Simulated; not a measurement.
`B[AsH2]` + `Cl[SiH2]Br` → `B[SiH](Cl)Br` + arsine  (formal exchange of groups at a B–As bond)

Gas-phase electronic energies from the program, PBE0-D4/def2-TZVP geometries. CCSD(T)/CBS is the MP2 limit (def2-TZVPP, def2-QZVPP) plus CCSD(T) − MP2 in def2-TZVPP, frozen cores. Functionals use def2-TZVPP. HSE06 is defined as in plane-wave codes. For As, Br outer-core shells are correlated without core-valence functions, which leaves a few kJ/mol of doubt a bond. Scalar relativity is left out up to krypton. Close contacts that the SMILES don't draw, and that count in the energies: Br···B 2.50 Å in `B[SiH](Cl)Br`.

(1) Is it downhill or uphill in electronic energy at CCSD(T)/CBS, and by how much? (Estimate.)

(2) What do these levels give: HSE06-D4, revPBE, MP2/def2-SVP, CCSD(T)/def2-SVP, SCS-MP2/def2-TZVPP, SCS-MP2/def2-QZVPP? (An estimate is asked.)

Largest T1 diagnostic among the species: 0.014.

Results:

(1) The program gave: Uphill: ΔE = +10.8 kcal/mol.

(2) Computed: HSE06-D4 7.6, revPBE 7.0, MP2/def2-SVP 10.9, CCSD(T)/def2-SVP 9.8, SCS-MP2/def2-TZVPP 12.0, SCS-MP2/def2-QZVPP 12.4 kcal/mol.

In def2-TZVPP, CCSD(T) changes the Hartree–Fock value by −7.2 kcal/mol (the triples alone add −1.2 kcal/mol) and MP2 changes it by −6.2 kcal/mol. From r2SCAN to r2SCAN0 (25 % exact exchange), in def2-TZVPP and without D4, ΔE moves by +1.3 kcal/mol. Leaving LDA and LC-ωPBE aside and taking each functional with its dispersion term where it has one, the values, not all of them listed here, spread over 6.3 kcal/mol, from PBE-D4 to BHLYP-D4. LDA lies −2.3 kcal/mol from PBE without D4.

Wall times of runs on species here (4 to 7 atoms): CCSD(T)/def2-SVP single point (4 runs), 0.25 to 4.3 s each; PBE0-D4/def2-TZVPP single point (4 runs), 0.35 to 3.7 s each; LC-wPBE/def2-TZVPP single point (2 runs), 1.4 to 3.3 s each; PBE0-D4/def2-TZVP relaxation (4 runs), 1.4 to 40 s each; CCSD(T)/def2-TZVPP single point (4 runs), 0.95 s to 1.7 min each; CCSD(T)/def2-QZVPP single point, 2.5 min. They ran on 2 threads of Arm Neoverse V2 (where recorded). Some hosts were shared, and the program was a development build.
